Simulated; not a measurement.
Kinetic energies: the exact non-interacting value of the Kohn-Sham orbitals and orbital-free approximations, as 100 (|E| - |E exact|)/|E exact|, negative where the magnitude is too small. Species: Mn [Ar] 3d5 4s2; Pd [Kr] 4d10; Se+ [Ar] 3d10 4s2 4p3; Mc [Rn] 5f14 6d10 7s2 7p3. Calculated with a radial shooting solver on a logarithmic mesh with Libxc functionals: non-relativistic Kohn-Sham, LDA (Slater exchange, Perdew-Wang correlation), spin-polarised, spherical densities, point nucleus. Every spin shell is full or empty, so the densities are truly spherical. Functionals are evaluated on that one density, not self-consistently.

| functional | Mn | Pd | Se+ | Mc |
|---|---|---|---|---|
| exact (hartree) | 1147.21 | 4932.23 | 2395.63 | 43567.1 |
| Thomas-Fermi | -6.64 | -5.43 | -6.02 | -4.10 |
| von Weizsacker | -47.37 | -57.34 | -52.78 | -68.70 |
| TF + vW | +45.99 | +37.23 | +41.20 | +27.20 |
| TF + vW/9 | -0.79 | -0.69 | -0.77 | -0.63 |
| TF + vW/5 | +3.89 | +3.10 | +3.43 | +2.16 |
| LC94 | -0.04 | +0.06 | -0.01 | +0.03 |
| APBEK | +0.07 | +0.12 | +0.07 | +0.04 |
| revAPBEK | +0.34 | +0.31 | +0.29 | +0.16 |
| Perdew 92 | -0.78 | -0.68 | -0.76 | -0.62 |
| Thakkar | -0.41 | -0.55 | -0.51 | -0.88 |
| Pearson | -1.35 | -0.95 | -1.14 | -0.74 |
| LKT | +25.35 | +19.77 | +22.22 | +13.88 |
| PG1 | +20.20 | +15.55 | +17.57 | +10.78 |
| DePristo-Kress | -0.11 | -0.09 | -0.12 | -0.21 |
| Ernzerhof | -0.35 | -0.40 | -0.42 | -0.45 |

Cost: 4 timed runs behind this needed 0.11 to 0.24 s of wall time each, on one thread (processor not recorded).
